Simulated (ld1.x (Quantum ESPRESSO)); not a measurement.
**Logarithmic derivatives: chromium (Cr), PAW**

```
Element                 : Cr
Generator               : ld1.x (Quantum ESPRESSO) 7.5
Type                    : PAW
Functional              : PBE
Relativity              : scalar-relativistic
Frozen core             : [Ne]
Valence charge          : 14
Reference configuration : 3s2 3p6 3d5 4s1 4p0
Partial waves           : 3s (bound): rcut 1.20, rcutus 1.40 bohr; 4s (bound): rcut 1.20, rcutus 1.40 bohr; 3p (bound): rcut 1.75, rcutus 2.05 bohr; 4p (bound, empty): rcut 1.75, rcutus 2.05 bohr; 3d (bound): rcut 1.55, rcutus 1.86 bohr; 3d channel at 0.6 Ry: rcut 1.55, rcutus 1.86 bohr
Local potential         : all-electron potential smoothed inside 1.05 bohr (lloc = -1)
Core correction         : Bessel-smoothed model core inside 0.65 bohr
Augmentation charge     : PSQ, inside the norm-conserving radii
```

The phase is arctan(r·u′/u) with u = r·R(r), unwrapped; energies in Ry, scanned from -7 to 5 Ry. A pole is an energy at which the radial function vanishes at the test radius. The pseudo phase is shifted by a multiple of π to meet the all-electron one at the reference energy, and phase errors are pseudo minus all-electron; the curves can meet again beyond the range given. Levels narrower than the energy grid can be missing from the lists of poles.

For each channel, where are the poles, and over which energies does the pseudopotential scatter like the atom?

```json
{"channel": "s", "radius (bohr)": "2.26", "reference energy (Ry)": "-0.29", "poles, all-electron": "-5.39, 3.71", "poles, pseudo": "-5.39, 3.72", "unbroken range about the reference energy with phases within 0.05 rad": "the whole range", "phase error 1 Ry above the reference energy (rad)": "+0.000"}
{"channel": "p", "radius (bohr)": "2.26", "reference energy (Ry)": "-0.07", "poles, all-electron": "-3.24, 4.83", "poles, pseudo": "-3.23, -1.50, 2.59", "unbroken range about the reference energy with phases within 0.05 rad": "-0.9 to 0.4", "phase error 1 Ry above the reference energy (rad)": "-0.424"}
{"channel": "d", "radius (bohr)": "2.26", "reference energy (Ry)": "-0.21", "poles, all-electron": "0.19", "poles, pseudo": "0.19", "unbroken range about the reference energy with phases within 0.05 rad": "the whole range", "phase error 1 Ry above the reference energy (rad)": "-0.000"}
```

The ghost test of this file was not conclusive. Its overlap operator is not positive definite in a basis up to 400 Ry (lowest eigenvalue p -2.43), so the file is unfit for use: the generalised eigenproblem breaks down once the basis is large enough, and its test numbers describe a broken file.

Phases in the p channel:

| E (Ry) | all-electron | pseudo |
| --- | --- | --- |
| -7.00 | 1.393 | 4.543 |
| -6.74 | 1.389 | 4.540 |
| -6.48 | 1.384 | 4.536 |
| -6.22 | 1.379 | 4.532 |
| -5.96 | 1.374 | 4.528 |
| -5.70 | 1.368 | 4.523 |
| -5.44 | 1.361 | 4.517 |
| -5.18 | 1.353 | 4.511 |
| -4.92 | 1.343 | 4.504 |
| -4.66 | 1.332 | 4.494 |
| -4.40 | 1.316 | 4.482 |
| -4.14 | 1.294 | 4.463 |
| -3.88 | 1.252 | 4.428 |
| -3.62 | 1.119 | 4.316 |
| -3.36 | -1.187 | 1.957 |
| -3.10 | -1.680 | 1.483 |
| -2.84 | -1.752 | 1.425 |
| -2.58 | -1.787 | 1.402 |
| -2.32 | -1.813 | 1.394 |
| -2.06 | -1.836 | 1.402 |
| -1.80 | -1.859 | 1.463 |
| -1.54 | -1.883 | -0.505 |
| -1.28 | -1.911 | -2.070 |
| -1.02 | -1.943 | -2.008 |
| -0.76 | -1.982 | -2.014 |
| -0.50 | -2.032 | -2.045 |
| -0.24 | -2.096 | -2.098 |
| 0.02 | -2.183 | -2.184 |
| 0.28 | -2.306 | -2.326 |
| 0.54 | -2.489 | -2.581 |
| 0.80 | -2.765 | -3.054 |
| 1.06 | -3.147 | -3.683 |
| 1.32 | -3.562 | -4.133 |
| 1.58 | -3.895 | -4.378 |
| 1.84 | -4.122 | -4.518 |
| 2.10 | -4.273 | -4.607 |
| 2.36 | -4.377 | -4.670 |
| 2.62 | -4.452 | -4.717 |
| 2.88 | -4.509 | -4.755 |
| 3.14 | -4.553 | -4.787 |
| 3.40 | -4.589 | -4.816 |
| 3.66 | -4.619 | -4.842 |
| 3.92 | -4.644 | -4.867 |
| 4.18 | -4.666 | -4.892 |
| 4.44 | -4.686 | -4.918 |
| 4.70 | -4.704 | -4.944 |
| 4.96 | -4.721 | -4.972 |

Time and hardware: the calculation behind this took 4.3 s of wall time on one thread (processor not recorded).
